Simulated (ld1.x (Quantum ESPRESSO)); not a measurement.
LDA (PZ) TM dataset for Cu, fully relativistic all-electron reference.

- Element: copper (Cu)
- Generator: ld1.x (Quantum ESPRESSO) 7.5
- Type: norm-conserving Troullier–Martins (Kleinman–Bylander form)
- Functional: LDA (PZ)
- Relativity: fully relativistic
- Frozen core: [Ne]
- Valence charge: 19
- Reference configuration: 3s2 3p6 3d10 4s1 4p0
- Partial waves: 3s (bound): rc 0.70 bohr; 3p (bound): rc 0.95 bohr; 3d (bound): rc 0.70 bohr
- Local potential: all-electron potential smoothed inside 0.60 bohr (lloc = -2)
- Core correction: a·sin(br)/r model core inside 0.45 bohr

Open shells are filled in proportion to 2j + 1 (rel_dist='average').

Occupied shells without a wave of their own: 4s. They enter only through the test configuration that unscreens the potential, and ld1.x also counts them in the model core charge.

All-electron outer shells of the reference configuration (LDA (PZ), scalar-relativistic, ld1.x):

```json
{"shell": "2s", "level (eV)": "-1060.41", "outermost node (bohr)": "0.07", "outermost maximum (bohr)": "0.20"}
{"shell": "2p", "level (eV)": "-916.44", "outermost node (bohr)": "–", "outermost maximum (bohr)": "0.16"}
{"shell": "3s", "level (eV)": "-114.15", "outermost node (bohr)": "0.29", "outermost maximum (bohr)": "0.61"}
{"shell": "3p", "level (eV)": "-72.03", "outermost node (bohr)": "0.26", "outermost maximum (bohr)": "0.62"}
{"shell": "3d", "level (eV)": "-5.32", "outermost node (bohr)": "–", "outermost maximum (bohr)": "0.60"}
{"shell": "4s", "level (eV)": "-4.87", "outermost node (bohr)": "0.89", "outermost maximum (bohr)": "2.24"}
{"shell": "4p", "level (eV)": "-0.79", "outermost node (bohr)": "0.98", "outermost maximum (bohr)": "3.52"}
```

(1) Tests: 3s2 3p6 3d10 4s0 4p0; 3s2 3p6 3d9 4s0 4p0; 3s2 3p6 3d8 4s0 4p0; 3s2 3p6 3d9 4s2 4p0; 3s2 3p6 3d9 4s1 4p0; 3s2 3p6 3d10 4s0.5 4p0; 3s2 3p6 3d7 4s0 4p0. Which has the largest error in its energy relative to the reference configuration, and how large is it?

Answers

(1) 3s2 3p6 3d7 4s0 4p0, with -1160 meV (all-electron minus pseudo) on +129.52 eV.

A Bessel basis up to 400 Ry misses an occupied level by 0.04 Ry, so cutoffs and ghosts were not judged. ld1.x takes every shell without a wave as core, so the model core holds the 4s electrons as well and exchange and correlation see them twice. This cancels in the reference configuration, but the file is broken for other ones, and its errors say nothing about a proper core correction.

Time and hardware: the run behind this took 1.7 s on one thread (processor not recorded).
